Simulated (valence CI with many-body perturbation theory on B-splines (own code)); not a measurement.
Values are calculated unless marked as measured or tabulated.
# Ladder of approximations for Pa68+

Level of theory: relativistic CI+MBPT: five valence electrons over a frozen Dirac-Fock core [Ar], a basis of 7 s, 7 p, 8 d, 6 f, 4 g, 1 h functions for each j, with the one-electron correlation potential Σ1, the two-electron term Σ2, the three-electron term Σ3, Breit, model QED; selected CI, second order for the rest (own B-spline code, finite nucleus).

The last digits are not significant, and no measured levels were compared; by estimate large intervals hold to a few tenths of a per cent, small ones and those within an open d or f shell to about a per cent. The list stops below the first excitations out of the core. Only levels of the ground parity were solved; by the run's estimate the other parity begins above the list, which can be wrong where configurations are misplaced.

Each rung adds one term. CI alone is the Dirac-Coulomb CI over the frozen core; QED comes last and gives the full result, which names the levels. Energies are above (3d3/2^4 3d5/2) J=5/2 on the same rung, in eV.

Levels are named by their leading jj configuration (3d3/2^4 stands for four electrons in 3d with j = 3/2), which in mixed levels can hold well under half, so a name can repeat and another be missing. Letters in brackets count levels of one name in rising energy.

| Level | CI alone | + Σ1 | + Σ2 | + Σ3 | + Breit | Full |
| --- | --- | --- | --- | --- | --- | --- |
| (3d3/2^3 3d5/2^2) J=5/2 [a] | 174.28 | 174.74 | 175.79 | 176.00 | 172.53 | 173.00 |
| (3d3/2^3 3d5/2^2) J=7/2 [a] | 189.83 | 190.29 | 191.13 | 191.29 | 186.28 | 186.76 |
| (3d3/2^3 3d5/2^2) J=11/2 | 193.07 | 193.53 | 194.78 | 194.76 | 186.66 | 187.13 |
| (3d3/2^3 3d5/2^2) J=3/2 [a] | 191.80 | 192.27 | 192.84 | 192.89 | 189.80 | 190.28 |
| (3d3/2^3 3d5/2^2) J=9/2 | 200.23 | 200.69 | 201.52 | 201.62 | 195.34 | 195.81 |
| (3d3/2^3 3d5/2^2) J=5/2 [b] | 205.22 | 205.69 | 206.03 | 206.26 | 201.34 | 201.82 |
| (3d3/2^3 3d5/2^2) J=7/2 [b] | 210.72 | 211.19 | 211.59 | 211.59 | 206.52 | 206.99 |
| (3d3/2^3 3d5/2^2) J=1/2 | 211.62 | 212.10 | 212.20 | 212.38 | 208.83 | 209.31 |
| (3d3/2^3 3d5/2^2) J=3/2 [b] | 235.02 | 235.51 | 235.31 | 235.43 | 232.72 | 233.20 |

(1) How does the ionisation energy move along the ladder, and which term matters most?

Answers

(1) CI alone 8026.0, + Σ1 8028.3, + Σ2 8039.6, + Σ3 8039.9, + Breit 8035.1, + QED 8035.2 eV. The largest step is Σ2, 11.4 eV. NIST lists 8040 ± 50 eV (theoretical).

Timing: the calculation behind this took 84 s of wall time on one thread of Arm Neoverse V1. The host was shared, so the time is rough.
